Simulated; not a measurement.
The stability check finds this closed-shell singlet solution to be a minimum.  By single points with PBE-D3(BJ)/def2-SVP it is the lowest of the spin states computed. This state lies 0.57 eV below the relaxed state of multiplicity 3.

Species: bisanthene `c1cc2cc3cccc4c5cccc6cc7cccc8c(c1)c2c(c34)c(c78)c65` (charge 0, multiplicity 1).

Method: PBE-D3(BJ)/def2-SVP. No frequencies were computed at this level.

Input:
```yaml
crystal:
  periodic: [false, false, false]
  atoms:
    - { symbol: C, position_ang: [-3.623198, -2.869671, -0.004338] }
    - { symbol: C, position_ang: [-2.439549, -3.548794, -0.005237] }
    - { symbol: C, position_ang: [-1.214353, -2.844177, -0.003816] }
    - { symbol: C, position_ang: [0.002071, -3.521587, -0.004208] }
    - { symbol: C, position_ang: [1.217681, -2.842721, -0.00224] }
    - { symbol: C, position_ang: [2.443731, -3.545895, -0.00219] }
    - { symbol: C, position_ang: [3.62657, -2.865422, 0.000588] }
    - { symbol: C, position_ang: [3.639294, -1.468199, 0.002939] }
    - { symbol: C, position_ang: [2.470685, -0.726051, 0.002276] }
    - { symbol: C, position_ang: [2.469826, 0.728958, 0.003721] }
    - { symbol: C, position_ang: [3.637563, 1.472469, 0.005335] }
    - { symbol: C, position_ang: [3.623212, 2.869673, 0.006604] }
    - { symbol: C, position_ang: [2.439571, 3.548777, 0.005902] }
    - { symbol: C, position_ang: [1.21435, 2.844162, 0.003832] }
    - { symbol: C, position_ang: [-0.002065, 3.5216, 0.002226] }
    - { symbol: C, position_ang: [-1.217687, 2.842746, 0.000376] }
    - { symbol: C, position_ang: [-2.443712, 3.545933, -0.001489] }
    - { symbol: C, position_ang: [-3.626558, 2.865452, -0.002489] }
    - { symbol: C, position_ang: [-3.639291, 1.468222, -0.001926] }
    - { symbol: C, position_ang: [-2.470696, 0.726064, -0.000938] }
    - { symbol: C, position_ang: [-2.469825, -0.728964, -0.001646] }
    - { symbol: C, position_ang: [-3.637563, -1.472476, -0.002503] }
    - { symbol: C, position_ang: [-1.223532, -1.417063, -0.001906] }
    - { symbol: C, position_ang: [0.000417, -0.717254, -0.000237] }
    - { symbol: C, position_ang: [1.225209, -1.41562, -0.000071] }
    - { symbol: C, position_ang: [-0.000417, 0.717273, 0.001178] }
    - { symbol: C, position_ang: [-1.225196, 1.415614, 0.00027] }
    - { symbol: C, position_ang: [1.223546, 1.417058, 0.002972] }
    - { symbol: H, position_ang: [-4.56178, -3.404873, -0.005107] }
    - { symbol: H, position_ang: [-2.416321, -4.628759, -0.006857] }
    - { symbol: H, position_ang: [0.002669, -4.602683, -0.005878] }
    - { symbol: H, position_ang: [2.42178, -4.625905, -0.004225] }
    - { symbol: H, position_ang: [4.565783, -3.399502, 0.000907] }
    - { symbol: H, position_ang: [4.599405, -0.978049, 0.005202] }
    - { symbol: H, position_ang: [4.598248, 0.983424, 0.005734] }
    - { symbol: H, position_ang: [4.561782, 3.404872, 0.008147] }
    - { symbol: H, position_ang: [2.41637, 4.628757, 0.006788] }
    - { symbol: H, position_ang: [-0.002687, 4.60268, 0.002393] }
    - { symbol: H, position_ang: [-2.421728, 4.62593, -0.002065] }
    - { symbol: H, position_ang: [-4.565767, 3.399539, -0.003711] }
    - { symbol: H, position_ang: [-4.599408, 0.978083, -0.002547] }
    - { symbol: H, position_ang: [-4.598233, -0.983422, -0.001864] }
basis:
  gaussian: { orbitals: def2-svp }
hamiltonian:
  xc: pbe
  dispersion: d3bj
relax:
  max_steps: 150
  f_tol: 0.02
scf:
  lower_state_search: light
```

Output:

```
Functional definition: PBE
5236 factors; their error is unknown
mean field evaluation 1: about -29178.4174 eV, gradient 1.0e2 eV
mean field evaluation 2: about -29171.2580 eV, gradient 1.2e2 eV
mean field evaluation 4: about -29208.2336 eV, gradient 1.6e1 eV
mean field evaluation 8: about -29208.9848 eV, gradient 6.2e-1 eV
mean field evaluation 16: about -29208.5981 eV, gradient 5.1e-2 eV
mean field -29208.59806103 eV, -1073.3961804438 hartree, gradient 1.3e-5 eV, S^2 0.000000; 0 other end points of the search recorded, 0 dependent functions left out
reference -29208.59811847 eV, -1073.3961825548 hartree; 91, 91 occupied and 371, 371 virtual orbitals, 5236 factors
relax step   1: F+E_penalty+E_count = -29210.58467928 eV  Δ(F+E_penalty+E_count) = +0.000e0 eV  max|allowed force component| = 7.337e-1 eV/Å  Δτ_max = 0.0000 Å  (43 SCF iters, accepted)
these checks for a lower state are left out or cut short: starts, cluster_reference, orbital_swaps, neighbouring_geometries, increment
5236 factors; their error is unknown
mean field evaluation 32: about -29208.9472 eV, gradient 1.3e-3 eV
mean field -29208.94720342 eV, -1073.4090111901 hartree, gradient 2.5e-5 eV, S^2 0.000000; 0 other end points of the search recorded, 0 dependent functions left out
reference -29208.94726174 eV, -1073.4090133334 hartree; 91, 91 occupied and 371, 371 virtual orbitals, 5236 factors
relax step   2: F+E_penalty+E_count = -29210.91974195 eV  Δ(F+E_penalty+E_count) = -3.351e-1 eV  max|allowed force component| = 1.920e-1 eV/Å  Δτ_max = 0.0547 Å  (37 SCF iters, accepted)
these checks for a lower state are left out or cut short: starts, cluster_reference, orbital_swaps, neighbouring_geometries, increment
5236 factors; their error is unknown
mean field -29208.98046280 eV, -1073.4102334499 hartree, gradient 7.4e-6 eV, S^2 0.000000; 0 other end points of the search recorded, 0 dependent functions left out
reference -29208.98052146 eV, -1073.4102356054 hartree; 91, 91 occupied and 371, 371 virtual orbitals, 5236 factors
relax step   3: F+E_penalty+E_count = -29210.94677597 eV  Δ(F+E_penalty+E_count) = -2.703e-2 eV  max|allowed force component| = 4.734e-2 eV/Å  Δτ_max = 0.0213 Å  (40 SCF iters, accepted)
these checks for a lower state are left out or cut short: starts, cluster_reference, orbital_swaps, neighbouring_geometries, increment
5236 factors; their error is unknown
mean field -29208.98032091 eV, -1073.4102282354 hartree, gradient 2.4e-5 eV, S^2 0.000000; 0 other end points of the search recorded, 0 dependent functions left out
reference -29208.98037955 eV, -1073.4102303904 hartree; 91, 91 occupied and 371, 371 virtual orbitals, 5236 factors
relax step   4: F+E_penalty+E_count = -29210.94685578 eV  Δ(F+E_penalty+E_count) = -7.982e-5 eV  max|allowed force component| = 1.273e-2 eV/Å  Δτ_max = 0.0040 Å  (40 SCF iters, accepted)
5236 factors; their error is unknown
mean field evaluation 64: about -29209.3765 eV, gradient 2.0e-1 eV
mean field -29208.98032091 eV, -1073.4102282354 hartree, gradient 7.4e-6 eV, S^2 0.000000; 1 other end points of the search recorded, 0 dependent functions left out
reference -29208.98037955 eV, -1073.4102303904 hartree; 91, 91 occupied and 371, 371 virtual orbitals, 5236 factors
Total energy: -29210.94691442 eV, -1073.4824992142 hartree
Atom 0 at    -3.668748    -2.901373    -0.005030 Å, force    -0.002974     0.007889     0.000025 eV/Å
Atom 1 at    -2.469293    -3.592795    -0.004797 Å, force     0.001877    -0.005267    -0.000052 eV/Å
Atom 2 at    -1.228864    -2.885080    -0.003415 Å, force     0.003878     0.012058    -0.000059 eV/Å
Atom 3 at     0.002080    -3.568476    -0.003136 Å, force     0.000332    -0.012727     0.000303 eV/Å
Atom 4 at     1.232250    -2.883658    -0.001507 Å, force    -0.004111     0.011732     0.000398 eV/Å
Atom 5 at     2.473522    -3.589903    -0.001091 Å, force    -0.001926    -0.005446    -0.000357 eV/Å
Atom 6 at     3.672159    -2.897069     0.000495 Å, force     0.003140     0.008132     0.000336 eV/Å
Atom 7 at     3.681415    -1.483625     0.001988 Å, force    -0.009566    -0.007064    -0.000288 eV/Å
Atom 8 at     2.496348    -0.733994     0.001690 Å, force    -0.004368    -0.009984     0.000284 eV/Å
Atom 9 at     2.495488     0.736920     0.003141 Å, force    -0.004463     0.009964     0.000465 eV/Å
Atom 10 at     3.679673     1.487941     0.005160 Å, force    -0.009557     0.007024    -0.000390 eV/Å
Atom 11 at     3.668760     2.901374     0.006323 Å, force     0.003070    -0.008026     0.000426 eV/Å
Atom 12 at     2.469309     3.592802     0.005729 Å, force    -0.001917     0.005366    -0.000459 eV/Å
Atom 13 at     1.228872     2.885098     0.003667 Å, force    -0.003988    -0.011899     0.000455 eV/Å
Atom 14 at    -0.002085     3.568485     0.002765 Å, force    -0.000015     0.012732     0.000251 eV/Å
Atom 15 at    -1.232241     2.883659     0.000881 Å, force     0.004002    -0.011875     0.000143 eV/Å
Atom 16 at    -2.473504     3.589915    -0.000039 Å, force     0.001865     0.005343     0.000098 eV/Å
Atom 17 at    -3.672146     2.897087    -0.001797 Å, force    -0.003047    -0.007976    -0.000117 eV/Å
Atom 18 at    -3.681407     1.483643    -0.002692 Å, force     0.009571     0.006998     0.000085 eV/Å
Atom 19 at    -2.496344     0.734004    -0.001814 Å, force     0.004339     0.009944    -0.000135 eV/Å
Atom 20 at    -2.495485    -0.736912    -0.002695 Å, force     0.004462    -0.009891    -0.000061 eV/Å
Atom 21 at    -3.679667    -1.487939    -0.003987 Å, force     0.009511    -0.006983    -0.000100 eV/Å
Atom 22 at    -1.236179    -1.436518    -0.002246 Å, force    -0.006080    -0.003011     0.000073 eV/Å
Atom 23 at     0.000431    -0.725890    -0.000606 Å, force    -0.000113    -0.002208     0.000015 eV/Å
Atom 24 at     1.237866    -1.435083    -0.000136 Å, force     0.006122    -0.002995    -0.000176 eV/Å
Atom 25 at    -0.000422     0.725899     0.000626 Å, force     0.000003     0.002228    -0.000179 eV/Å
Atom 26 at    -1.237861     1.435087    -0.000081 Å, force    -0.006044     0.002935    -0.000042 eV/Å
Atom 27 at     1.236185     1.436533     0.002465 Å, force     0.006115     0.003012    -0.000402 eV/Å
Atom 28 at    -4.624021    -3.447595    -0.006041 Å, force     0.000667    -0.000985     0.000046 eV/Å
Atom 29 at    -2.450641    -4.693275    -0.005597 Å, force     0.002255    -0.000534    -0.000111 eV/Å
Atom 30 at     0.002657    -4.669758    -0.004142 Å, force     0.000314     0.000278     0.000073 eV/Å
Atom 31 at     2.456238    -4.690406    -0.002032 Å, force    -0.002596    -0.000525    -0.000339 eV/Å
Atom 32 at     4.628087    -3.442151     0.000618 Å, force    -0.000824    -0.001022     0.000383 eV/Å
Atom 33 at     4.651772    -0.969357     0.003426 Å, force     0.008278    -0.009954    -0.000315 eV/Å
Atom 34 at     4.650630     0.974805     0.005911 Å, force     0.008274     0.009994    -0.000340 eV/Å
Atom 35 at     4.624041     3.447584     0.007696 Å, force    -0.000754     0.000997     0.000481 eV/Å
Atom 36 at     2.450697     4.693282     0.006844 Å, force    -0.002424     0.000535    -0.000456 eV/Å
Atom 37 at    -0.002733     4.669768     0.003597 Å, force     0.000016    -0.000277    -0.000030 eV/Å
Atom 38 at    -2.456179     4.690417     0.000667 Å, force     0.002428     0.000533     0.000049 eV/Å
Atom 39 at    -4.628064     3.442181    -0.002534 Å, force     0.000753     0.001002    -0.000016 eV/Å
Atom 40 at    -4.651767     0.969378    -0.004169 Å, force    -0.008275     0.009956     0.000061 eV/Å
Atom 41 at    -4.650630    -0.974809    -0.004201 Å, force    -0.008231    -0.010003    -0.000027 eV/Å
Dipole moment:     0.000001    -0.000000     0.000013 e Å
```

Cost: roughly 10 core-minutes.
